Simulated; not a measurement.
Minus the highest occupied eigenvalue as an estimate of the ionisation energy, Tb20+ to Tb39+. The LB94 potential has the -1/r tail that LDA and GGA lack but no energy functional. All-electron calculation, Dirac Kohn-Sham, LB94 model potential, spin-unpolarised, spherical densities, finite nucleus; open shells fill j = l - 1/2 first; Fermi nuclear charge, rms radius 5.06 fm. Program: a radial shooting solver on a logarithmic mesh with Libxc functionals.

species,configuration,HOMO,-e(HOMO) (eV),<r> (bohr),"IE, NIST (eV)",kind
Tb20+,[Kr] 4d9,4d5/2,651.31,0.566,651,theory
Tb21+,[Kr] 4d8,4d5/2,691.05,0.559,690,theory
Tb22+,[Kr] 4d7,4d5/2,731.46,0.553,732,theory
Tb23+,[Kr] 4d6,4d5/2,772.55,0.547,772,theory
Tb24+,[Kr] 4d5,4d5/2,814.30,0.541,816,theory
Tb25+,[Kr] 4d4,4d3/2,865.67,0.529,866,theory
Tb26+,[Kr] 4d3,4d3/2,909.18,0.523,909,theory
Tb27+,[Kr] 4d2,4d3/2,953.36,0.517,954,theory
Tb28+,[Kr] 4d1,4d3/2,998.21,0.512,997,theory
Tb29+,[Kr],4p3/2,1166.6,0.513,1165,theory
Tb30+,[Ar] 3d10 4s2 4p5,4p3/2,1212.2,0.509,1208,theory
Tb31+,[Ar] 3d10 4s2 4p4,4p3/2,1258.3,0.505,1256,theory
Tb32+,[Ar] 3d10 4s2 4p3,4p3/2,1304.9,0.501,1301,theory
Tb33+,[Ar] 3d10 4s2 4p2,4p1/2,1402.5,0.478,1393,theory
Tb34+,[Ar] 3d10 4s2 4p1,4p1/2,1451.9,0.474,1443,theory
Tb35+,[Ar] 3d10 4s2,4s1/2,1576.0,0.473,1559,theory
Tb36+,[Ar] 3d10 4s1,4s1/2,1626.7,0.469,1610,semi-emp.
Tb37+,[Ar] 3d10,3d5/2,2734.2,0.212,2750,theory
Tb38+,[Ar] 3d9,3d5/2,2841.3,0.209,2852,theory
Tb39+,[Ar] 3d8,3d5/2,2949.9,0.207,2961,theory

Reference values: NIST Atomic Spectra Database (exp. = measured, semi-emp. = semi-empirical, theory = theoretical value adopted there). Spin polarisation and multiplet splitting are left out.

Beside tabulated values, note that spin-unpolarised runs miss the spin-polarisation part of the exchange energy of open shells.

Timing: 20 timed runs behind this took 0.05 to 0.08 s of wall time each (median 0.07 s), on one thread (processor not recorded).
